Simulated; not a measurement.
Correlation energies from several functionals, in hartree. Species: N3+ [He] 2s2; Cs [Xe] 6s1; Ge2+ [Ar] 3d10 4s2; Sr [Kr] 5s2; Ra [Rn] 7s2. All-electron calculation, non-relativistic Kohn-Sham, exchange-only PBE, spin-polarised, spherical densities, point nucleus. Program: a radial shooting solver on a logarithmic mesh with Libxc functionals. Every spin shell is full or empty, so the densities are truly spherical. Functionals are evaluated on that one density, not self-consistently.

functional       N3+       Cs     Ge2+       Sr       Ra
PW92        -0.29199  -5.2557  -2.7667  -3.4390  -9.1799
VWN5        -0.29329  -5.2780  -2.7797  -3.4542  -9.2158
PZ          -0.29158  -5.2563  -2.7631  -3.4374  -9.1911
Wigner      -0.20351  -2.9008  -1.6034  -1.9961  -4.7317
Chachiyo    -0.28607  -5.1884  -2.7262  -3.3904  -9.0826
PBEsol      -0.12162  -3.3384  -1.6673  -2.1112  -6.0684
LYP         -0.12007  -2.7790  -1.4781  -1.8339  -4.7541
AM05        -0.25611  -4.9020  -2.5509  -3.1785  -8.6594
OP (B88)    -0.12841  -2.6977  -1.4258  -1.7647  -4.6585
TPSS        -0.10030  -2.9537  -1.4586  -1.8506  -5.4225
revTPSS     -0.10509  -2.9893  -1.4807  -1.8804  -5.4706
r2SCAN      -0.10021  -2.9698  -1.4803  -1.8701  -5.4861

Timing: 5 timed runs behind this needed 0.13 to 0.43 s of wall time each (median 0.3 s), on one thread (processor not recorded).
